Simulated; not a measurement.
Reaction (substitution at a C–C bond): `F/C(Cl)=C\C(F)F` + ethanol → `CCOC(F)F` + `C=C(F)Cl`

Program: an electronic-structure code. Geometries: PBE0-D4/def2-TZVP. ΔE: electronic, gas phase. CCSD(T)/CBS is the MP2 limit (def2-TZVPP, def2-QZVPP) plus CCSD(T) − MP2 in def2-TZVPP, frozen cores. Functionals use def2-TZVPP. Each species was taken in one conformer, which may not be the lowest.

```json
{"level": "r2SCAN-D4", "ΔE (kJ/mol)": "-21.1", "difference from CCSD(T)/CBS": "-4.9"}
{"level": "r2SCAN0-D4", "ΔE (kJ/mol)": "-22.1", "difference from CCSD(T)/CBS": "-5.9"}
{"level": "BHLYP-D4", "ΔE (kJ/mol)": "-22.0", "difference from CCSD(T)/CBS": "-5.8"}
{"level": "ωB97X-V", "ΔE (kJ/mol)": "-20.9", "difference from CCSD(T)/CBS": "-4.7"}
{"level": "ωB97M-V", "ΔE (kJ/mol)": "-19.8", "difference from CCSD(T)/CBS": "-3.6"}
{"level": "PBE", "ΔE (kJ/mol)": "-14.4", "difference from CCSD(T)/CBS": "1.8"}
{"level": "PBE0", "ΔE (kJ/mol)": "-17.3", "difference from CCSD(T)/CBS": "-1.1"}
{"level": "r2SCANh", "ΔE (kJ/mol)": "-21.6", "difference from CCSD(T)/CBS": "-5.4"}
{"level": "CAM-B3LYP", "ΔE (kJ/mol)": "-21.5", "difference from CCSD(T)/CBS": "-5.3"}
{"level": "RPA@PBE/def2-TZVPP", "ΔE (kJ/mol)": "-17.9", "difference from CCSD(T)/CBS": "-1.7"}
{"level": "HF/def2-SVP", "ΔE (kJ/mol)": "-37.1", "difference from CCSD(T)/CBS": "-20.9"}
{"level": "MP2/def2-SVP", "ΔE (kJ/mol)": "-25.1", "difference from CCSD(T)/CBS": "-8.9"}
{"level": "CCSD(T)/def2-TZVPP", "ΔE (kJ/mol)": "-19.0", "difference from CCSD(T)/CBS": "-2.8"}
{"level": "HF/def2-QZVPP", "ΔE (kJ/mol)": "-30.2", "difference from CCSD(T)/CBS": "-14.0"}
{"level": "SCS-MP2/def2-QZVPP", "ΔE (kJ/mol)": "-15.9", "difference from CCSD(T)/CBS": "0.3"}
{"level": "CCSD/CBS(def2)", "ΔE (kJ/mol)": "-17.0", "difference from CCSD(T)/CBS": "-0.8"}
{"level": "CCSD(T)/CBS", "ΔE (kJ/mol)": "-16.2", "difference from CCSD(T)/CBS": "0"}
```

Largest T1 diagnostic among the species: 0.012.

Leaving LDA and LC-ωPBE aside and taking each functional with its dispersion term where it has one, the values, not all of them listed here, spread over 9.4 kJ/mol, from r2SCAN0-D4 to revPBE-D4. LDA lies −5.2 kJ/mol from PBE without D4. From BLYP to BHLYP (50 % exact exchange), in def2-TZVPP and without D4, ΔE moves by −6.7 kJ/mol. In def2-TZVPP, CCSD(T) changes the Hartree–Fock value by +11.5 kJ/mol (the triples alone add +0.8 kJ/mol) and MP2 changes it by +13.9 kJ/mol.

CCSD(T)/CBS has its own doubt, a few kJ/mol and more with outer-core shells, so smaller differences from it don't rank the levels.

Wall times of runs on species here (6 to 12 atoms): revPBE-D4/def2-TZVPP single point (4 runs), 1.8 to 2.9 s each; PBE0-D4/def2-TZVPP single point (4 runs), 2.2 to 3.7 s each; r2SCAN0-D4/def2-TZVPP single point (4 runs), 3.4 to 7 s each; B97M-V/def2-TZVPP single point (4 runs), 5.5 to 11 s each; MP2/def2-QZVPP single point (4 runs), 15 to 33 s each; CCSD(T)/def2-TZVPP single point (4 runs), 21 s to 6.8 min each. They ran on 2 to 4 threads (processor not recorded). The program was a development build.
